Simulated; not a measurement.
Consider the isomerisation: `FC[S][GaH2]` → `[F][GaH][CH2]S`.

Calculated with an electronic-structure code (gas phase, PBE0-D4/def2-TZVP geometries, no zero-point term in ΔE). CCSD(T)/CBS is the MP2 limit (def2-TZVPP, def2-QZVPP) plus CCSD(T) − MP2 in def2-TZVPP, frozen cores. DFT in def2-TZVPP. B3LYP here is the variant with VWN-RPA as its local correlation; programs differ in this. HSE06 is defined as in plane-wave codes. For Ga outer-core shells are correlated without core-valence functions, which leaves a few kJ/mol of doubt a bond. Scalar relativity is left out up to krypton. Each species was taken in one conformer, which may not be the lowest. Close contacts that the SMILES don't draw, and that count in the energies: S···Ga 2.77 Å in `[F][GaH][CH2]S`.

`FC[S][GaH2]`:

Cartesian coordinates in Å:
```
F -0.459 1.961 -0.277
C -0.426 1.045 0.747
S 1.096 0.074 0.724
Ga 0.619 -1.380 -0.858
H -1.303 0.402 0.654
H -0.451 1.589 1.693
H -0.846 -1.348 -1.397
H 1.769 -2.341 -1.284
```

`[F][GaH][CH2]S`:

```xyz
8

F     2.427    0.314   -0.736
Ga    1.006    0.571    0.275
C    -0.312   -0.865    0.149
S    -1.351    0.023   -1.074
H     0.909    1.948    0.990
H    -0.897   -1.191    1.004
H     0.088   -1.730   -0.379
H    -1.871    0.930   -0.230
```

| level | ΔE (kJ/mol) | difference from CCSD(T)/CBS |
| --- | --- | --- |
| LDA (SPW92) | -66.3 | 15.3 |
| B3LYP-D4 | -70.6 | 11.0 |
| PBE-QIDH | -78.1 | 3.5 |
| r2SCAN | -74.6 | 7.0 |
| r2SCANh | -74.3 | 7.3 |
| HSE06 | -69.0 | 12.6 |
| LC-ωPBE | -76.3 | 5.3 |
| HF/def2-TZVPP | -64.4 | 17.2 |
| MP2/def2-TZVPP | -90.6 | -9.0 |
| MP2/CBS(def2) | -90.4 | -8.8 |
| CCSD(T)/CBS | -81.6 | 0 |

Largest T1 diagnostic among the species: 0.013.

At CCSD(T), def2-SVP lies +4.1 kJ/mol from the extrapolated value and def2-TZVPP −0.2 kJ/mol. In def2-TZVPP, CCSD(T) changes the Hartree–Fock value by −17.3 kJ/mol (the triples alone add −0.9 kJ/mol) and MP2 changes it by −26.2 kJ/mol.

CCSD(T)/CBS has its own doubt, a few kJ/mol and more with outer-core shells, so smaller differences from it don't rank the levels.

Wall-clock times of runs on species here (8 atoms): LC-wPBE/def2-TZVPP single point (2 runs), 1.6 to 2.2 s each; PBE0-D4/def2-TZVPP single point (2 runs), 1.9 to 2.5 s each; B3LYP-D4/def2-TZVPP single point (2 runs), 2.8 to 6 s each; MP2/def2-QZVPP single point (2 runs), 11 to 17 s each; CCSD(T)/def2-TZVPP single point (2 runs), 60 to 84 s each; PBE0-D4/def2-TZVP vibrational analysis (2 runs), 73 to 93 s each. They ran on 4 threads of Arm Neoverse V1 or Arm Neoverse V2. The hosts were shared, so the times are rough. The program was a development build.
